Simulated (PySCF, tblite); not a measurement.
Isomers of C6H8N (doublet state). All values are computed: GFN2-xTB (tblite) harmonic vibrations without scaling, gas phase. The method is semi-empirical: single wavenumbers can be off by several per cent or more. One conformer each. Open shells enter through the occupations alone, without spin polarisation, and single modes of such species can be off by tens of per cent.

Electronic energies: B3LYP/pcH-1 single points on the GFN2-xTB geometries (PySCF, gas phase).

```
                        SMILES  electronic energy, lowest = 0 (kcal/mol)
   [H]/N=C1/CC(=C)[C@@H]1[CH2]                                      22.4
[H]/[C]=C1/C/C(=N\[H])[C@@H]1C                                      31.1
               C[C](N)C=C1C=C1                                      37.5
                C=CN=C1C[CH]C1                                      24.9
      C[C@@H]1[CH][C@H](C#N)C1                                       5.5
                 C#C[C](CC)N=C                                      16.7
          [H]/N=C(/[CH2])CC#CC                                      16.3
                C[C]1CC(C#N)C1                                       0.0
      [H]/N=C/[C@H](C)C#C[CH2]                                      17.5
```

Question: How do GFN2-xTB zero-point energies change the relative energies?

Answer: 
| SMILES | ZPE (kcal/mol) | of it from modes above 1550 cm⁻¹ | electronic (kcal/mol) | with ZPE, lowest = 0 (kcal/mol) | lowest mode (cm⁻¹) | rings |
| --- | --- | --- | --- | --- | --- | --- |
| C[C]1CC(C#N)C1 | 75.7 | 37.0 | 0.0 | 0.0 | 47 | 1 |
| C[C@@H]1[CH][C@H](C#N)C1 | 76.0 | 37.8 | 5.5 | 5.9 | 45 | 1 |
| [H]/N=C(/[CH2])CC#CC | 74.0 | 38.5 | 16.3 | 14.6 | 26 | 0 |
| C#C[C](CC)N=C | 74.0 | 40.4 | 16.7 | 15.1 | 16i | 0 |
| [H]/N=C/[C@H](C)C#C[CH2] | 73.7 | 40.5 | 17.5 | 15.6 | 53 | 0 |
| [H]/N=C1/CC(=C)[C@@H]1[CH2] | 74.4 | 40.5 | 22.4 | 21.2 | 50 | 1 |
| C=CN=C1C[CH]C1 | 73.9 | 39.4 | 24.9 | 23.1 | 75 | 1 |
| [H]/[C]=C1/C/C(=N\[H])[C@@H]1C | 75.1 | 40.3 | 31.1 | 30.6 | 54 | 1 |
| C[C](N)C=C1C=C1 | 73.5 | 38.8 | 37.5 | 35.3 | 92 | 1 |

The zero-point energies span 2.5 kcal/mol, from `C[C](N)C=C1C=C1` to `C[C@@H]1[CH][C@H](C#N)C1`. Slightly imaginary modes are left out of the zero-point energy: `C#C[C](CC)N=C` 16.4i cm⁻¹. The order is unchanged.

Question: And how do the electronic energies of GFN2-xTB itself compare?

Answer: `C[C]1CC(C#N)C1` 0.0; `C[C@@H]1[CH][C@H](C#N)C1` 4.2; `[H]/N=C(/[CH2])CC#CC` 19.8; `C#C[C](CC)N=C` 9.2; `[H]/N=C/[C@H](C)C#C[CH2]` 23.6; `[H]/N=C1/CC(=C)[C@@H]1[CH2]` 17.1; `C=CN=C1C[CH]C1` 14.5; `[H]/[C]=C1/C/C(=N\[H])[C@@H]1C` 24.3; `C[C](N)C=C1C=C1` 37.2 kcal/mol, lowest = 0. Against the energies above, taken from the same isomer `C[C]1CC(C#N)C1`, the largest difference is 10.4 kcal/mol.

Question: What do entropy and thermal enthalpy add at 298.15 K and 1 bar (rigid rotor, harmonic oscillator, one conformer each)?

Answer: 
| SMILES | point group | symmetry number | S (cal/(mol K)) | H − H(0) (kcal/mol) | ZPE + H − H(0) − TS (kcal/mol) |
| --- | --- | --- | --- | --- | --- |
| C[C]1CC(C#N)C1 | Cs | 1 | 88.2 | 5.42 | 54.8 |
| [H]/N=C(/[CH2])CC#CC | C1 | 1 | 95.5 | 6.16 | 51.7 |
| [H]/N=C/[C@H](C)C#C[CH2] | C1 | 1 | 94.0 | 6.30 | 52.0 |
| [H]/N=C1/CC(=C)[C@@H]1[CH2] | C1 | 1 | 85.9 | 5.37 | 54.1 |
| C=CN=C1C[CH]C1 | C1 | 1 | 88.2 | 5.56 | 53.2 |
| [H]/[C]=C1/C/C(=N\[H])[C@@H]1C | C1 | 1 | 85.8 | 5.34 | 54.9 |
| C[C](N)C=C1C=C1 | C1 | 1 | 90.7 | 6.10 | 52.6 |

S holds R ln(2S + 1) for the spin.

Not tabulated: `C[C@@H]1[CH][C@H](C#N)C1` (point group not settled); `C#C[C](CC)N=C` (lowest mode only 16i cm⁻¹).

Wall-clock times with 15 atoms in the input: PySCF (9 runs), 47 s to 1.9 min each. They ran on one thread of various Arm Neoverse and Intel Xeon processors. Each time covers all that its run computed. The hosts were shared, so the times are rough.
